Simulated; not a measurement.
A nudged elastic band was laid between two geometries of CH4AlCl3 (9 atoms, charge 0, multiplicity 1).

Method: RKS B3LYP-D4/def2-SVP.

```
movable images  : 7
climbing image  : yes
spring          : 5.0 eV/Å²
optimiser       : quadratic models (default)
start path      : through a guess of the saddle point
force threshold : 0.05 eV/Å
iteration limit : 60
end points      : relaxed
```

Image 0:

```xyz
9
Properties=species:S:1:pos:R:3
Al -0.944 0.278 -0.273
C 0.274 -1.140 0.260
Cl -1.444 0.546 -2.313
Cl -2.286 1.120 1.131
H 1.900 1.350 0.209
Cl 0.967 2.189 -0.118
H 1.107 -1.263 -0.453
H 0.688 -0.975 1.269
H -0.263 -2.104 0.290
```

Image 8:

```xyz
9
Properties=species:S:1:pos:R:3
Al -0.923 1.198 -0.438
C 0.784 -1.021 0.376
Cl -1.642 0.297 -2.187
Cl -1.995 0.994 1.347
H 1.143 0.021 0.374
Cl 0.590 2.640 -0.577
H 1.642 -1.658 0.120
H 0.395 -1.274 1.370
H 0.006 -1.197 -0.384
```

**Question.** What changes between the two ends?

**Answer.** Bonds broken: Al1–C2, H5–Cl6. Bonds formed: C2–H5. CH4AlCl3 becomes AlCl3 + CH4.

**Question.** What energy profile does the band end with?

**Answer.** It converged. The highest image is number 3 of 0 to 8, 0.39 eV above the first end and 1.82 eV above the last; the last end lies 1.42 eV below the first. A vibrational analysis at the climbing image gives 2 clearly imaginary modes (760i, 84i cm⁻¹): a point of higher order, so a lower path passes nearby. The orbitals stay closed-shell, which can raise the energy where a bond breaks towards radicals; this wasn't checked here.

| image | path coordinate (Å) | energy (eV) | Al1–C2 (Å) | H5–Cl6 (Å) | C2–H5 (Å) |
| --- | --- | --- | --- | --- | --- |
| 0 | 0.00 | 0.00 | 1.94 | 1.30 | 2.97 |
| 1 | 0.47 | 0.04 | 1.95 | 1.30 | 2.51 |
| 2 | 0.95 | 0.19 | 1.96 | 1.32 | 2.05 |
| 3 | 1.42 | 0.39 | 2.03 | 1.46 | 1.63 |
| 4 | 1.89 | -0.36 | 2.20 | 1.86 | 1.23 |
| 5 | 2.36 | -1.20 | 2.49 | 2.23 | 1.11 |
| 6 | 2.82 | -1.40 | 2.74 | 2.60 | 1.11 |
| 7 | 3.29 | -1.42 | 2.88 | 2.79 | 1.10 |
| 8 | 3.76 | -1.42 | 2.92 | 2.84 | 1.10 |

**Question.** What is the geometry of the highest image?

**Answer.** 
```xyz
9
Properties=species:S:1:pos:R:3:forces:R:3
Al -0.820 0.552 -0.275 0.00 0.00 0.01
C 0.489 -0.896 0.279 -0.01 -0.02 0.01
Cl -1.424 0.451 -2.288 0.00 0.00 0.00
Cl -2.210 1.064 1.219 0.00 0.00 0.00
H 1.062 0.623 0.104 0.00 0.00 -0.01
Cl 1.055 2.060 -0.136 0.00 -0.01 0.00
H 1.363 -1.184 -0.328 0.01 0.00 0.00
H 0.739 -0.975 1.348 0.00 0.01 0.00
H -0.255 -1.695 0.077 0.00 0.00 -0.01
```

Time of the run: 2.7 min on 2 threads of Arm Neoverse V1 (shared host), peak memory 0.28 GiB.
